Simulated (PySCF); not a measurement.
CHO, charge +1, singlet, at a GFN2-xTB geometry (a state made from the parent by changing its charge); DF-REVPBE/def2-TZVP run with PySCF.

Input for PySCF:
```python
from pyscf import gto, scf, dft

mol = gto.M(
    atom='''
C    -0.000000   -0.000000   -0.508461
O     0.000000    0.000000    0.582131
H    -0.000000   -0.000000   -1.606281
''',
    basis='def2-tzvp',
    charge=1,
    spin=0,
    verbose=4,
)

mf = dft.RKS(mol)
mf.xc = 'revpbe'
mf = mf.density_fit(auxbasis='def2-universal-jkfit')
mf.kernel()
```

The log (banner, timings and long lists left out):

```
PySCF version 2.14.0

[INPUT] verbose = 4
[INPUT] num. atoms = 3
[INPUT] num. electrons = 14
[INPUT] charge = 1
[INPUT] spin (= nelec alpha-beta = 2S) = 0
[INPUT] symmetry False subgroup None
[INPUT] Mole.unit = angstrom
[INPUT] Symbol           X                Y                Z      unit          X                Y                Z       unit  Magmom
[INPUT]  1 C      0.000000000000   0.000000000000  -0.508461000000 AA    0.000000000000   0.000000000000  -0.960852035022 Bohr   0.0
[INPUT]  2 O      0.000000000000   0.000000000000   0.582131000000 AA    0.000000000000   0.000000000000   1.100068158619 Bohr   0.0
[INPUT]  3 H      0.000000000000   0.000000000000  -1.606281000000 AA    0.000000000000   0.000000000000  -3.035431169092 Bohr   0.0

nuclear repulsion = 28.1171900924324
number of shells = 26
number of NR pGTOs = 100
number of NR cGTOs = 68
basis = def2-tzvp
ecp = {}

******** <class 'pyscf.df.df_jk.DFRKS'> ********
method = DFRKS
initial guess = minao
damping factor = 0
level_shift factor = 0
DIIS = <class 'pyscf.scf.diis.CDIIS'>
diis_start_cycle = 1
diis_space = 8
diis_damp = 0
SCF conv_tol = 1e-09
SCF conv_tol_grad = None
SCF max_cycles = 50
direct_scf = False
XC library pyscf.dft.libxc version 7.1.2
    S. Lehtola, C. Steigemann, M. J. T. Oliveira, and M. A. L. Marques,  SoftwareX 7, 1–5 (2018)
XC functionals = revpbe
    Y. Zhang and W. Yang,  Phys. Rev. Lett. 80, 890 (1998)
    J. P. Perdew, K. Burke, and M. Ernzerhof,  Phys. Rev. Lett. 77, 3865 (1996)
    J. P. Perdew, K. Burke, and M. Ernzerhof,  Phys. Rev. Lett. 78, 1396 (1997)
radial grids:
    Treutler-Ahlrichs [JCP 102, 346 (1995); DOI:10.1063/1.469408] (M4) radial grids

becke partition: Becke, JCP 88, 2547 (1988); DOI:10.1063/1.454033
pruning grids: <function nwchem_prune>
grids dens level: 3
symmetrized grids: False
atomic radii adjust function: <function treutler_atomic_radii_adjust>
small_rho_cutoff = 0
Set gradient conv threshold to 3.16228e-05
Initial guess from minao.
tot grids = 38008
init E= -114.185395558311
  HOMO = -0.497666110127132  LUMO = -0.0956396994336445  gap/eV = 10.93970
cycle= 1 E= -113.48118154169  delta_E= 0.704  |g|= 0.647  |ddm|= 1.52
  HOMO = -0.678520644862704  LUMO = -0.397223120135542  gap/eV = 7.65450
cycle= 2 E= -112.577283240273  delta_E= 0.904  |g|= 2.23  |ddm|= 1.15
  HOMO = -0.79679504401436  LUMO = -0.424156717153731  gap/eV = 10.14001
cycle= 3 E= -113.568225498722  delta_E= -0.991  |g|= 0.0392  |ddm|= 0.857
  HOMO = -0.776174873404865  LUMO = -0.407982397679312  gap/eV = 10.01903
cycle= 4 E= -113.568434114041  delta_E= -0.000209  |g|= 0.0242  |ddm|= 0.0386
  HOMO = -0.78210550943429  LUMO = -0.412847555916063  gap/eV = 10.04802
cycle= 5 E= -113.56854479787  delta_E= -0.000111  |g|= 0.00306  |ddm|= 0.0137
  HOMO = -0.781916634046669  LUMO = -0.412595799849439  gap/eV = 10.04973
cycle= 6 E= -113.568546653334  delta_E= -1.86e-06  |g|= 0.000612  |ddm|= 0.00153
  HOMO = -0.781954003911556  LUMO = -0.412601450013983  gap/eV = 10.05059
cycle= 7 E= -113.568546733559  delta_E= -8.02e-08  |g|= 4.31e-05  |ddm|= 0.000317
  HOMO = -0.781937870523468  LUMO = -0.412587060487931  gap/eV = 10.05055
cycle= 8 E= -113.568546734008  delta_E= -4.49e-10  |g|= 1.08e-05  |ddm|= 3.17e-05
  HOMO = -0.781939439761972  LUMO = -0.412587362234917  gap/eV = 10.05058
Extra cycle  E= -113.568546733832  delta_E= 1.76e-10  |g|= 3.32e-05  |ddm|= 1.57e-05
converged SCF energy = -113.568546733832
```
